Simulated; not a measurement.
All-electron atom: the protactinium ion Pa4+ in [Rn] 5f1.

All-electron calculation, Dirac Kohn-Sham, exchange-only LDA, spin-unpolarised, spherical densities, finite nucleus; open shells are shared between the two j in proportion to 2j + 1; Fermi nuclear charge, rms radius 5.6995 fm. Program: a radial shooting solver on a logarithmic mesh with Libxc functionals.

Energy parts (hartree):
total: -27260.7074
kinetic: 33147.5450
electron-nucleus: -70040.2197
Hartree: 10076.2400
exchange: -444.2727

Orbitals (lengths in bohr, moments of r in powers of bohr; <r^-3> diverges for s and p1/2; r(90%) holds 90 % of the orbital's charge):
orbital      occ.  eigenvalue (hartree)  <r^-3>  r(90%)      <r^2>       <r^4>  small-component weight
1s1/2           2             -4137.247       -  0.0257  0.0002706   2.085e-07                1.24e-01
2s1/2           2             -770.6591       -  0.0909   0.003993  0.00002844                2.91e-02
2p1/2           2             -743.8405       -  0.0788   0.002753  0.00001628                2.93e-02
2p3/2           4             -610.7694   33930  0.0922   0.003919  0.00003019                2.49e-02
3s1/2           2             -194.7650       -   0.221    0.02582    0.001013                9.99e-03
3p1/2           2             -182.3781       -   0.213    0.02319   0.0008586                9.96e-03
3p3/2           4             -151.8160    8372   0.238    0.02934    0.001347                8.66e-03
3d3/2           4             -131.7612    1489   0.213    0.02204   0.0008553                8.55e-03
3d5/2           6             -125.5177    1153   0.220    0.02368   0.0009738                8.22e-03
4s1/2           2             -50.19510       -   0.467     0.1202     0.02072                3.61e-03
4p1/2           2             -44.60288       -   0.471     0.1199     0.02112                3.51e-03
4p3/2           4             -36.67084    2193   0.521     0.1479     0.03194                3.01e-03
4d3/2           4             -27.64163   365.0   0.531     0.1478     0.03379                2.80e-03
4d5/2           6             -26.17762   275.1   0.546     0.1568     0.03792                2.68e-03
4f5/2           6             -14.31123   67.27   0.559     0.1519     0.04151                2.34e-03
4f7/2           8             -13.93376   63.04   0.567     0.1564     0.04391                2.29e-03
5s1/2           2             -12.09240       -   0.964     0.5207      0.3808                1.15e-03
5p1/2           2              -9.93065       -    1.01     0.5673      0.4601                1.06e-03
5p3/2           4              -8.06875   513.0    1.13     0.7005      0.7022                8.87e-04
5d3/2           4              -4.88525   69.98    1.29     0.8961       1.212                6.99e-04
5d5/2           6              -4.60938   52.05    1.33     0.9536       1.374                6.61e-04
5f5/2    0.428571              -1.35182   5.836    2.18      2.283       9.706                3.05e-04
5f7/2    0.571429              -1.32074   5.375    2.22      2.373       10.49                2.94e-04
6s1/2           2              -2.92497       -    2.09      2.447       8.448                2.91e-04
6p1/2           2              -2.28060       -    2.33      2.989       12.83                2.39e-04
6p3/2           4              -1.94358   91.54    2.60      3.737       19.97                1.93e-04
6d3/2           0              -1.15905   9.017    3.42      6.315       58.74                1.15e-04
6d5/2           0              -1.12357   6.746    3.52      6.678       65.47                1.10e-04
6f5/2           0              -0.53291  0.7228    6.14      20.19       599.7                4.75e-05
6f7/2           0              -0.52899  0.6899    6.20      20.57       621.9                4.71e-05
7s1/2           0              -1.06157       -    4.34      10.71       157.2                7.89e-05
7p1/2           0              -0.87201       -    4.90      13.57       253.7                6.52e-05
7p3/2           0              -0.79070   23.03    5.34      16.18       359.0                5.69e-05

The highest occupied level is 5f7/2 at -35.939 eV. The density falls to 0.001 e/bohr^3 at r = 3.49 bohr.

Time and hardware: the run behind this needed 0.18 s on one thread (processor not recorded).
